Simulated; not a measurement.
The numbers below are computed, except where a source is named.
Ionisation ladder of iridium, from Ir I to Ir XXII. Each ion is in the ground configuration listed by NIST, and IE = E(next ion) - E(this ion). Code: a radial shooting solver on a logarithmic mesh with Libxc functionals. Model: Dirac Kohn-Sham, BLYP, spin-unpolarised, spherical densities, finite nucleus; open shells fill j = l - 1/2 first; Fermi nuclear charge, rms radius 5.4032 fm.

species,configuration,E (hartree),"IE, Delta-SCF (eV)",-e(HOMO) (eV),HOMO,<r> HOMO (bohr),"IE, NIST (eV)",kind,error (eV)
Ir I,[Xe] 4f14 5d7 6s2,-17855.6015,9.801,6.220,6s1/2,2.92,8.967,exp.,+0.834
Ir II,[Xe] 4f14 5d7 6s1,-17855.2413,17.480,13.522,6s1/2,2.72,17.0,semi-emp.,+0.480
Ir III,[Xe] 4f14 5d7,-17854.5989,29.704,23.640,5d5/2,1.66,28,theory,+1.704
Ir IV,[Xe] 4f14 5d6,-17853.5074,42.594,35.967,5d5/2,1.58,40,theory,+2.594
Ir V,[Xe] 4f14 5d5,-17851.9420,56.495,49.389,5d5/2,1.51,57,theory,-0.505
Ir VI,[Xe] 4f14 5d4,-17849.8659,73.122,65.456,5d3/2,1.42,72,theory,+1.122
Ir VII,[Xe] 4f14 5d3,-17847.1787,88.957,80.917,5d3/2,1.37,89,theory,-0.043
Ir VIII,[Xe] 4f14 5d2,-17843.9096,105.49,97.113,5d3/2,1.33,105,theory,+0.5
Ir IX,[Xe] 4f14 5d1,-17840.0329,122.67,113.98,5d3/2,1.30,123,semi-emp.,0.0
Ir X,[Xe] 4f14,-17835.5249,193.00,182.73,5p3/2,1.08,195,semi-emp.,-1.8
Ir XI,[Kr] 4d10 4f14 5s2 5p5,-17828.4322,213.83,203.35,5p3/2,1.06,217,theory,-3.2
Ir XII,[Kr] 4d10 4f14 5s2 5p4,-17820.5741,235.05,224.38,5p3/2,1.05,240,theory,-4.9
Ir XIII,[Kr] 4d10 4f14 5s2 5p3,-17811.9360,256.65,245.79,5p3/2,1.03,264,theory,-7.4
Ir XIV,[Kr] 4d10 4f14 5s2 5p2,-17802.5044,297.50,285.81,5p1/2,0.960,303,theory,-5.5
Ir XV,[Kr] 4d10 4f14 5s2 5p1,-17791.5714,321.11,309.25,5p1/2,0.948,329,theory,-7.9
Ir XVI,[Kr] 4d10 4f14 5s2,-17779.7708,373.46,354.21,4f7/2,0.511,356,theory,+17.5
Ir XVII,[Kr] 4d10 4f13 5s2,-17766.0465,412.87,392.94,4f7/2,0.501,407,theory,+5.9
Ir XVIII,[Kr] 4d10 4f12 5s2,-17750.8736,442.86,429.86,5s1/2,0.866,445,theory,-2.1
Ir XIX,[Kr] 4d10 4f12 5s1,-17734.5987,469.09,455.92,5s1/2,0.858,472,theory,-2.9
Ir XX,[Kr] 4d10 4f12,-17717.3601,515.61,494.32,4f7/2,0.484,510,theory,+5.6
Ir XXI,[Kr] 4d10 4f11,-17698.4117,559.06,537.12,4f7/2,0.475,560,theory,-0.9
Ir XXII,[Kr] 4d10 4f10,-17677.8667,603.75,581.20,4f7/2,0.467,610,theory,-6.2

Reference values: NIST Atomic Spectra Database (exp. = measured, semi-emp. = semi-empirical, theory = theoretical value adopted there). Errors are taken from the NIST values before rounding. The ionisation energy per charge of the ion left behind rises most, in proportion, at Ir X ([Xe] 4f14), from 13.630 to 19.300 eV. Against the entries that are not theoretical the mean signed error is +2.8 % and the largest +9.3 %. Spin polarisation and multiplet splitting are left out, so open shells lie too high by an amount that depends on their filling.

Beside tabulated values, note that spin-unpolarised runs miss the spin-polarisation part of the exchange energy of open shells.

Cost: 23 timed runs behind this took 0.11 to 0.17 s of wall time each (median 0.14 s), on one thread (processor not recorded).
